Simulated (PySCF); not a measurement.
A GIAO shielding run with PySCF 2.14 (density fitting, non-relativistic, gas phase) on SMILES C=C/P=C(/C)c1ccccc1, C10H11P:

```
$ OMP_NUM_THREADS=1 python probes_run.py task.json out

{"job": {"kind": "nmr", "xc": "PBE0", "basis": "pcSseg-1"}, "charge": 0, "multiplicity": 1}
C      3.490936    -1.270991    -0.363963
C      2.357275    -0.590703    -0.487853
P      2.228088     1.142627     0.022932
C      0.553834     1.381654     0.159054
C      0.076289     2.788076     0.379746
C     -0.475116     0.348633     0.091734
C     -1.643284     0.543075    -0.647981
C     -2.622385    -0.430352    -0.688086
C     -2.464657    -1.612071     0.017888
C     -1.317905    -1.812633     0.767918
C     -0.333753    -0.843780     0.804608
H      3.591186    -2.285659    -0.715569
H      4.360120    -0.839290     0.105447
H      1.494717    -1.038855    -0.965952
H     -0.667386     2.823606     1.175837
H     -0.389795     3.181749    -0.524987
H      0.908813     3.440270     0.636712
H     -1.771591     1.452690    -1.215915
H     -3.514300    -0.267263    -1.275606
H     -3.232275    -2.370961    -0.014253
H     -1.189442    -2.727775     1.327695
H      0.550220    -0.992663     1.409745
```

Hardware: 1 thread of an Arm Neoverse V1, shared host. The job also computes population analyses, field gradients, ring-centre shieldings.

Question: How large is the calculation?

Answer: 86 electrons, 249 basis functions and 1305 auxiliary functions.

Question: How long does it take, and how much memory does it need?

Answer: 71 s of wall time, with 14 SCF cycles and 5 response iterations; peak memory 1.1 GiB. Times on a shared host scatter by some tens of per cent.
